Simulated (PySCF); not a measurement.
Ga2(mu-NH2)2(Me)4 (C₄H₁₆Ga₂N₂), SMILES [CH3][Ga]([CH3])[NH2].[CH3][Ga]([CH3])[NH2] (of the two monomers; the molecule is their bridged dimer), neutral, multiplicity 1.

The structure is a stationary point at PBE0-D3(BJ)/def2-SVP. The isomer is the one that the SMILES or the coordinates give; other isomers of the formula were not compared. One conformer was computed; it need not be the lowest.

The numbers are results of TDA-PBE/def2-SVP (PySCF), not measurements.

Vertical excitations.  State labels are in the subgroup C2v.

```
state  symmetry  energy (eV)  λ (nm)      f           main pairs
-----  --------  -----------  ------  -----  -------------------
S1           B1         5.98     207  0.084       HOMO→LUMO 99 %
S2           B1         6.08     204  0.000     HOMO−2→LUMO 99 %
S3           A1         6.08     204  0.063     HOMO−1→LUMO 98 %
S4           A2         6.17     201  0.000    HOMO→LUMO+1 100 %
S5           B2         6.29     197  0.000  HOMO−1→LUMO+1 100 %
S6           A2         6.31     197  0.000  HOMO−2→LUMO+1 100 %
T1           B1         5.77     215      0      HOMO→LUMO 100 %
T2           A1         5.90     210      0     HOMO−1→LUMO 99 %
```
Triplets are in the Tamm–Dancoff approximation.
